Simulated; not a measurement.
Born–Oppenheimer molecular dynamics of BrH5Sn (7 atoms, charge 0, multiplicity 1). It starts at the highest image of a converged band, a first-order saddle point between two minima.

All numbers below come from an electronic-structure code, RKS PBE0-D4/def2-SVP.

```
ensemble                      : NVE (velocity Verlet)
time step                     : 0.5 fs
steps asked                   : 200
starting velocities drawn for : 300 K
seed                          : 11498
```

First frame:

```xyz
7
Properties=species:S:1:pos:R:3
Sn -0.176 0.000 -0.133
H -0.041 0.000 1.858
H 1.550 0.000 -0.022
H -0.689 1.487 -0.774
H -0.689 -1.487 -0.774
Br -2.743 0.000 1.364
H -0.964 0.000 1.889
```

Question: What does the run give?

Answer: All steps were run.

| Property | Result |
| --- | --- |
| steps done | 200 |
| time covered | 100 fs |
| mean temperature over the second half | 1592 K |
| spread of the potential energy over the second half | 13.7 meV per atom |
| mean potential energy of the second half above the start | -119.4 meV per atom |

The conserved energy stayed within 0.4 meV per atom of its start (net change -0.29 meV per atom), so the integration is sound. The kinetic energy rose, since the run started high on the potential surface and went downhill. It ends in pieces (BrH + H4Sn), so much of that is their flight and rotation, not heat. A run of 0.1 ps of so small a system gives no equilibrium averages. The orbitals stay closed-shell, which can raise the energy where a bond breaks towards radicals; this wasn't checked here.

Question: What happens to the structure?

Answer: Between its relaxed ends the band would form Sn1–Br6, H2–H7 and break Sn1–H2, Br6–H7. These pairs go: Sn1–Br6 2.97 → 4.12 Å, H2–H7 0.92 → 6.59 Å, Sn1–H2 1.99 → 1.80 Å, Br6–H7 1.85 → 1.37 Å. In the last frame they stand as before the step (other bonds may differ from the relaxed reactants and products). It ends as BrH + H4Sn. Pairs count as bonded within 1.25 times the sum of covalent radii (0.12 Å more for H–H). This is one draw of velocities; another would differ in detail.

Question: How do temperature and energy run in time?

Answer: 
```
time (fs)  T (K)  potential energy less start (eV)  conserved less start (meV/atom)
        0    300                             0.000                             0.00
        5    200                             0.065                             0.04
       10    214                             0.056                             0.04
       15    543                            -0.157                             0.04
       20    674                            -0.240                             0.21
       25   1143                            -0.545                            -0.04
       30   1375                            -0.696                            -0.15
       35   1379                            -0.698                            -0.19
       40   1113                            -0.524                             0.16
       45   1621                            -0.855                            -0.25
       50   1662                            -0.881                            -0.18
       55   1552                            -0.810                            -0.04
       60   1467                            -0.753                             0.16
       65   1351                            -0.679                             0.12
       70   1841                            -0.999                            -0.38
       75   1786                            -0.963                            -0.31
       80   1490                            -0.769                             0.05
       85   1477                            -0.759                             0.28
       90   1552                            -0.809                             0.00
       95   1813                            -0.980                            -0.29
      100   1732                            -0.928                            -0.29
```

Time of the run: 12 min on 1 thread of Arm Neoverse V1, on a shared host, peak memory 0.18 GiB.
